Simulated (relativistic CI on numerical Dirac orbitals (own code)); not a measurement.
## What each ingredient does to the levels of Rg XCIV

Base calculation: Dirac-Coulomb-Breit CI, orbitals from a KLI potential per configuration, a model potential for QED, unscaled Slater integrals.

Configuration list (outside the closed core [Ne]): 3s²3p⁶, 3s²3p⁵3d, 3s3p⁶3d, 3s²3p⁵4s, 3s²3p⁵4p, 3s²3p⁵4d, 3s²3p⁵4f, 3s3p⁶4s, 3p⁶3d², 3p⁵3d³, 3p⁵3d²4s, 3p⁵3d²4p, 3p⁵3d²4d, 3p⁵3d²4f, 3p⁶3d4s, 3p⁵3d4s², 3p⁵3d4s4p, 3p⁵3d4s4d, 3p⁵3d4s4f. Double excitations out of closed p, d and f shells are left out; levels of such configurations are missing from the list, as are those of other unlisted configurations, and high levels can miss mixing partners.

Variants: (1) QED terms removed; (2) only the first 3 configurations. Shifts of the energy above 3s²3p⁶ ¹S0, in eV, for the lowest level and the first level of each name with at least 55 % of one term (blank where a level changes its place among those of its configuration and J or its character, or is not in the variant):

```csv
Level,Base,Δ(1),Δ(2)
3s²3p⁶ ¹S0,0.00,0.00,0.00
3s²3p⁵3d ³P°0,407.55,+5.62,-1.02
3s²3p⁵3d ³P°1,428.83,+5.62,-1.02
3s²3p⁵3d ³F°4,924.89,+4.69,-1.04
3s²3p⁵3d ³D°3,953.54,+4.69,-1.04
3s²3p⁵3d ¹P°1,1002.71,+4.69,-1.04
3s²3p⁵3d ³F°2,3199.55,+6.74,-1.05
3s3p⁶3d ³D1,3621.15,+24.94,-0.48
3s3p⁶3d ³D2,3634.51,+24.94,-0.49
3s3p⁶3d ³D3,4127.97,+24.00,-0.52
3s3p⁶3d ¹D2,4154.34,+24.02,-0.47
3s²3p⁵4s ³P°2,5630.05,-4.39,
3s²3p⁵4s ¹P°1,5637.58,-4.39,
3s²3p⁵4p ¹P1,6874.81,+2.80,
```

At this charge energies of transitions that change n are usually good to better than 1 %, and those within a shell (Δn = 0) to a few per cent.

Ionisation energy from the two ground configurations alone: base 15167.7 eV; QED terms removed 15173.1 eV.

LS names give the leading component of a level, which can be under half, so a name can repeat, a term be missing and a line seem to break the LS rules.

Run times: 3 timed runs behind this needed 0.1 to 2.6 s of wall time each, on one thread of Arm Neoverse N1 or Intel Xeon Platinum 8375C (Ice Lake). The hosts were shared, so the times are rough.
